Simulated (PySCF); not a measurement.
**Ions at one geometry of Bi(CN)3**

PySCF 2.14.0, RKS PBE0, Bi def2-SVP with ECP60, C def2-SVP, N def2-SVP; non-relativistic Hamiltonian with scalar-relativistic core potentials where named; density fitting; no spin-orbit coupling; singlets restricted, open shells unrestricted. The geometry is relaxed for charge 0, singlet, vacuum:

```xyz
7

Bi    0.0000    0.0000    1.1906
C     1.8538    0.0000   -0.0350
N     2.8889    0.0000   -0.5598
C    -0.9269    1.6054   -0.0350
N    -1.4444    2.5018   -0.5598
C    -0.9269   -1.6054   -0.0350
N    -1.4444   -2.5018   -0.5598
```

Energies count from the relaxed state; an electron taken off or put on is at rest in vacuum. Charges and spins are Mulliken's.

| state | energy (eV) | spin squared | charge on Bi1 (e) | spin on Bi1 (e) | dipole about the centre of mass (D) |
| --- | --- | --- | --- | --- | --- |
| charge 0, singlet, vacuum | 0.00 | 0.00 | 1.06 | 0.00 | 6.40 |
| charge +1, doublet, vacuum | 11.76 | 0.77 | 1.33 | 0.17 | 3.87 |

Question: What does the state charge -1, doublet, vacuum give?

Answer: energy (eV) -1.00, spin squared 0.75, charge on Bi1 (e) 0.42, spin on Bi1 (e) 0.73, dipole about the centre of mass (D) 7.02.

With an electron taken off (doublet) the charges change, summed by element, by Bi +0.27 e, C +0.26 e, N +0.46 e. The vertical ionisation energy is 11.76 eV, against −ε(HOMO) = 9.90 eV of the relaxed state. The level lies 1.9 eV too high, as is usual for semilocal functionals and global hybrids, which keep a self-interaction error.

With an electron put on (doublet) the charges change, summed by element, by Bi -0.64 e, C +0.03 e, N -0.39 e. The vertical electron affinity is 1.00 eV, against −ε(LUMO) = 2.74 eV of the relaxed state. The basis has no diffuse functions, which an added electron needs. The added electron's level lies above zero.

Open shells may have lower solutions than those found.

Run times: 4 timed runs behind this (inputs of 7 atoms) needed 3.7 to 69 s of wall time each, on 2 threads of Arm Neoverse V1. The hosts were shared with other jobs.
